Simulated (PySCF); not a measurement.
# From computed data to an observable: oscillator strength and radiative lifetime

Al(H)(F)2(OH2) (AlF2H3O), SMILES O.[F][AlH][F] (of its parts, which are bonded in the computed structure), neutral, multiplicity 1.

Geometry optimised at B3LYP-D3(BJ)/def2-SVP.

TDA-CAM-B3LYP/def2-SVPD in PySCF puts the first singlet state with f over 0.02 at 7.98 eV (vertical), with the transition dipole (-0.423, -0.597, 0.000) in atomic units.

Question: Find the oscillator strength, the wavelength and the radiative lifetime that this transition would have in vacuum if emission retraced absorption.

Answer: 
|μ|² = 0.5353 au, so |μ| = 1.86 D. ΔE = 7.98/27.211 = 0.2933 hartree. f = (2/3) ΔE |μ|² = 0.105 (the program prints 0.105).
λ = 1239.84/7.98 = 155 nm; ν = 64363 cm⁻¹.
Einstein's coefficient A = 0.6670 ν² f s⁻¹ (ν in cm⁻¹) = 2.9e8 s⁻¹, so τ = 1/A = 3.5 ns. This state is S1. The figure is the radiative limit of this one transition; relaxation, internal conversion, crossing to triplets and a medium change what is measured.
